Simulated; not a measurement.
One change: `C[O][Sn]([NH2])([O]C)[O]C` becomes `C[O][Sn]([NH]C(C)C)([O]C)[O]C`.

PBE0-D4/def2-TZVP geometries, multiplicity 1. Each molecule was computed in one conformer, which needn't be the lowest.

Elements past krypton have def2 core potentials.

```tsv
property	`C[O][Sn]([NH2])([O]C)[O]C`
size of the dipole moment (B3LYP/def2-TZVPP) / D	1.84
HOMO energy (PBE/def2-TZVPP) / eV	-6.20
LUMO energy (PBE0/def2-TZVPP) / eV	-1.05
HOMO–LUMO gap (ωB97M-V/def2-TZVPP) / eV	10.98
size of the dipole moment (ωB97M-V/def2-TZVPP) / D	1.87
HOMO energy (B3LYP/def2-TZVPP) / eV	-7.50
```

Q: Give the same properties after the change, and the shifts. (Estimate.)

A: The calculation gave: 
```csv
property,`C[O][Sn]([NH]C(C)C)([O]C)[O]C`,shift
size of the dipole moment (B3LYP/def2-TZVPP) / D,2.18,0.34
HOMO energy (PBE/def2-TZVPP) / eV,-5.66,0.54
LUMO energy (PBE0/def2-TZVPP) / eV,-0.92,0.13
HOMO–LUMO gap (ωB97M-V/def2-TZVPP) / eV,10.39,-0.59
size of the dipole moment (ωB97M-V/def2-TZVPP) / D,2.18,0.31
HOMO energy (B3LYP/def2-TZVPP) / eV,-6.82,0.68
```

With PBE0 the HOMO rises by 0.70 eV and the LUMO rises by 0.13 eV, so the gap narrows by about 0.57 eV. PBE moves the HOMO by 0.54 eV and ωB97M-V by 0.73 eV. Dipoles are sizes alone; their direction can turn.

Positive LUMOs are unbound, so they and the gaps depend on the basis.

B3LYP here is the variant with VWN-RPA as its local correlation; programs differ in this.

Wall-clock times of runs on species here (19 to 28 atoms): PBE0-D4/def2-TZVPP single point (2 runs), 2.2 to 12 s each; B97M-V/def2-TZVPP single point (2 runs), 3.1 to 13 s each; wB97M-V/def2-TZVPP single point (2 runs), 4.3 to 15 s each; PBE0-D4/def2-TZVP relaxation (2 runs), 19 to 34 s each. They ran on one NVIDIA H100 GPU, with 4 to 11 threads of AMD EPYC 7R13 (where recorded). Some hosts and some GPUs were shared, and the program was a development build.
